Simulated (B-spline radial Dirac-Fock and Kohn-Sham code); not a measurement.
## Satellites and hypersatellites of the K lines of Ra⁴⁺

System: radium as Ra⁴⁺, configuration [Xe] 4f14 5d10 6s2 6p4.

Calculated with a radial finite-basis atomic code, using relaxed Dirac-Fock hole states (ΔSCF) with Breit and QED corrections and a finite nucleus. Each two-hole energy is an average over J within one jj subconfiguration, not an observable level; in light atoms, where LS coupling holds, the j-resolved values are not observed lines, and for a K spectator the Kα1 hypersatellite is nearly forbidden. Correlation and solid-state effects are left out.

Lines without a spectator: Kα2 (K-L2) 85425.3 eV, Kα1 (K-L3) 88464.8 eV, Kβ3 (K-M2) 99419.4 eV, Kβ1 (K-M3) 100117.8 eV. Shifts in eV with one spectator hole (a dash: not computed, or left out as unreliable):

| spectator hole | Kα2 | Kα1 | Kβ3 | Kβ1 |
| --- | --- | --- | --- | --- |
| K (1s) | +1295.8 | +1441.5 | +1691.8 | +1726.7 |
| L2 (2p1/2) | +178.5 | +254.4 | – | +448.8 |
| L3 (2p3/2) | +108.6 | +129.1 | +293.2 | – |
| M2 (3p1/2) | – | +42.9 | +74.8 | +89.6 |
| M3 (3p3/2) | +17.91 | – | +54.7 | +57.1 |
| M4 (3d3/2) | +5.32 | +2.47 | – | – |
| M5 (3d5/2) | -0.95 | +4.36 | – | – |

Run: 79 s of CPU time on 1 thread of Intel(R) Xeon(R) Platinum 8375C CPU @ 2.90GHz (shared host), peak memory 0.65 GiB.
